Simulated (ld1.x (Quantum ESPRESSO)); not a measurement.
Building the ultrasoft potential for cerium (Ce) (PBEsol, scalar-relativistic).

* Element: Ce (Z = 58)
* Generator: ld1.x (Quantum ESPRESSO) 7.5
* Type: ultrasoft
* Functional: PBEsol
* Relativity: scalar-relativistic
* Frozen core: [Kr] 4d10
* Valence charge: 12
* Reference configuration: 4f1 5s2 5p6 5d1 6s0 6p0 (charge +2)
* Partial waves: 5s (bound): rcut 2.30, rcutus 2.70 bohr; 6s (bound, empty): rcut 2.30, rcutus 2.70 bohr; 5p (bound): rcut 2.20, rcutus 2.65 bohr; 6p (bound, empty): rcut 2.20, rcutus 2.65 bohr; 5d (bound): rcut 2.30, rcutus 2.60 bohr; 5d channel at 1.2 Ry: rcut 2.30, rcutus 2.60 bohr; 4f (bound): rcut 1.55, rcutus 1.95 bohr; 4f channel at 2.75 Ry: rcut 1.55, rcutus 1.95 bohr
* Local potential: all-electron potential smoothed inside 2.60 bohr (lloc = -2)
* Core correction: none
* Augmentation charge: PSQ, radius 1.40 bohr

All-electron outer shells of the reference configuration (PBEsol, scalar-relativistic, ld1.x):

| shell | level (eV) | outermost node (bohr) | outermost maximum (bohr) |
| --- | --- | --- | --- |
| 4p | -223.68 | 0.33 | 0.62 |
| 4d | -123.26 | 0.31 | 0.66 |
| 5s | -53.40 | 0.75 | 1.37 |
| 5p | -35.94 | 0.81 | 1.55 |
| 4f | -18.22 | – | 0.71 |
| 5d | -14.82 | 0.92 | 2.10 |
| 6s | -13.62 | 1.79 | 3.37 |
| 6p | -9.91 | 2.08 | 4.06 |

(1) Does the generator finish with these settings?

Results:

(1) No. ld1.x (Quantum ESPRESSO) 7.5 stopped with "compute_chi: n is too large": near the origin the numerical χ = (ε − T − V_loc)φ did not join its small-r series within 0.05 bohr.

Timing: the run behind this lasted 0.13 s of wall time on one thread (processor not recorded).
